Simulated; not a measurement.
Program: an electronic-structure code. Geometries: PBE0-D4/def2-TZVP. ΔE: electronic, gas phase. CCSD(T)/CBS adds triple-zeta CCSD(T) − MP2 to the extrapolated MP2 energy (def2 sets, frozen cores). This one scheme is used for every species. DFT in def2-TZVPP. B3LYP here is the variant with VWN-RPA as its local correlation; programs differ in this. def2 core potentials past Kr. For In outer-core shells are correlated without core-valence functions, which leaves a few kJ/mol of doubt a bond. One conformer a species, not always the lowest. Close contacts that the SMILES don't draw, and that count in the energies: In···S 2.82 Å in `CS[SiH]([SiH3])[CH2][InH2]`.

Reaction (substitution at a C–Si bond): `CS[SiH]([SiH3])[CH2][InH2]` + NH₃ → `N[CH2][InH2]` + `CS[SiH2][SiH3]`

`CS[SiH]([SiH3])[CH2][InH2]`:

Z-matrix (Å, degrees):
```
Si
S 1 2.200
C 1 1.841 2 104.9
Si 1 2.344 2 108.2 3 -128.0
In 1 3.075 2 62.2 3 16.4
H 1 1.489 2 100.7 3 116.1
C 2 1.816 1 101.2 3 77.1
H 3 1.091 1 112.2 2 139.1
H 3 1.091 1 113.9 2 -96.0
H 4 1.488 1 111.3 2 -51.3
H 4 1.488 1 109.8 2 -172.3
H 4 1.489 1 109.8 2 68.9
H 5 1.722 1 108.8 2 91.7
H 5 1.728 1 122.0 2 -66.2
H 7 1.090 2 111.6 1 -44.3
H 7 1.089 2 107.1 1 -163.1
H 7 1.089 2 109.9 1 78.1
```

NH₃:

Z-matrix (Å, degrees):
```
N
H 1 1.013
H 1 1.013 2 107.1
H 1 1.013 2 107.1 3 -114.5
```

`N[CH2][InH2]`:

```xyz
9

N    -0.948    0.813    0.771
C    -0.276   -0.452    0.496
In    0.901   -0.287   -1.318
H    -0.286    1.573    0.860
H    -1.472    0.774    1.638
H    -1.028   -1.224    0.309
H     0.359   -0.831    1.312
H     1.501    1.283   -1.745
H     1.249   -1.650   -2.324
```

`CS[SiH2][SiH3]`:

```xyz
12

C     2.454    0.241   -0.733
S     0.788   -0.308   -1.204
Si   -0.279    0.170    0.575
Si   -2.506   -0.454    0.232
H     2.819   -0.316    0.130
H     2.466    1.310   -0.519
H     3.105    0.042   -1.585
H     0.301   -0.553    1.743
H    -0.175    1.628    0.870
H    -3.075    0.285   -0.925
H    -2.596   -1.914   -0.030
H    -3.303   -0.132    1.447
```

```tsv
level	ΔE (kJ/mol)	difference from CCSD(T)/CBS
PBE-D4	148.1	-12.8
r2SCAN-D4	153.5	-7.4
PBE0-D4	149.8	-11.1
B3LYP-D4	142.3	-18.6
ωB97X-V	140.2	-20.7
ωB97M-V	148.8	-12.1
B2PLYP	135.9	-25.0
PBE	133.4	-27.5
r2SCAN	149.3	-11.6
PBE0	136.3	-24.6
B3LYP	118.8	-42.1
HF/def2-TZVPP	107.8	-53.1
MP2/def2-TZVPP	163.7	2.8
SCS-MP2/def2-TZVPP	148.1	-12.8
CCSD/def2-TZVPP	143.1	-17.8
CCSD(T)/def2-TZVPP	151.1	-9.8
HF/def2-QZVPP	107.3	-53.6
MP2/def2-QZVPP	169.2	8.3
SCS-MP2/def2-QZVPP	153.1	-7.8
HF/CBS(def2)	107.2	-53.7
MP2/CBS(def2)	173.5	12.6
CCSD/CBS(def2)	152.9	-8.0
CCSD(T)/CBS	160.9	0
```

Largest T1 diagnostic among the species: 0.013.

The D4 term adds +23.5 kJ/mol with B3LYP and +13.5 kJ/mol with PBE0; it sums over pairs of atoms, weighted by their polarisabilities, and B3LYP, whose exchange is more repulsive, gets the larger term. In def2-TZVPP, CCSD(T) changes the Hartree–Fock value by +43.4 kJ/mol (the triples alone add +8.0 kJ/mol) and MP2 changes it by +56.0 kJ/mol.

CCSD(T)/CBS has its own doubt, a few kJ/mol and more with outer-core shells, so smaller differences from it don't rank the levels.

Wall times of runs on species here (4 to 17 atoms): PBE-D4/def2-TZVPP single point (4 runs), 1.1 to 3.3 s each on 2 to 4 threads, plus one NVIDIA H100 GPU for one of the runs; B3LYP-D4/def2-TZVPP single point (4 runs), 0.83 to 6 s each on 2 to 4 threads, plus one NVIDIA H100 GPU for one of the runs; B97M-V/def2-TZVPP single point (3 runs), 1.2 to 7 s each on 2 threads, plus one NVIDIA H100 GPU for one of the runs; CCSD(T)/def2-QZVPP single point (2 runs), 10 to 17 s each on 2 threads, plus one NVIDIA H100 GPU for one of the runs; MP2/def2-QZVPP single point (2 runs), 9.5 to 23 s each on 2 to 4 threads, plus one NVIDIA H100 GPU for one of the runs; PBE0-D4/def2-TZVP vibrational analysis (2 runs), 7.5 to 93 s each on 2 threads. They ran on AMD EPYC 7R13 or Arm Neoverse V1. The hosts and some GPUs were shared with other jobs. The program was a development build.
